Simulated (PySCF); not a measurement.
How methods differ on the excitation energy of At²⁺

At²⁺ [Xe] 4f14 5d10 6s2 6p3 (4S) → At²⁺ [Xe] 4f14 5d10 6s1 6p4 (4P), as a difference of total energies. Calculation: PySCF 2.14, in aug-cc-pwCVDZ-PP with ECP60MDF (6s5p4d1f, 48 functions); scalar relativity through the core potential. Correlated levels: valence and next inner shell: nothing frozen outside the core potential. The calculations carry no spin-orbit coupling.

| method | excitation energy (eV) |
| --- | --- |
| UHF | 13.731 |
| MP2 (valence and next inner shell) | 14.116 |
| SCS-MP2 (valence and next inner shell) | 13.997 |
| CCSD (valence and next inner shell) | 13.500 |
| CCSD(T) (valence and next inner shell) | 13.151 |

**Question.** How much does correlation contribute at CCSD(T) (valence and next inner shell)?

**Answer.** 13.151 − (13.731) = -0.580 eV, measured against UHF.

Spin-orbit coupling is strong in these open shells (close to jj coupling). The scalar numbers leave it out and a first-order estimate fails, so it can dominate the gap to the real levels.

The coupled-cluster amplitudes are large for the upper state (T1 above 0.03 or a double amplitude above 0.15), so a single reference is strained.
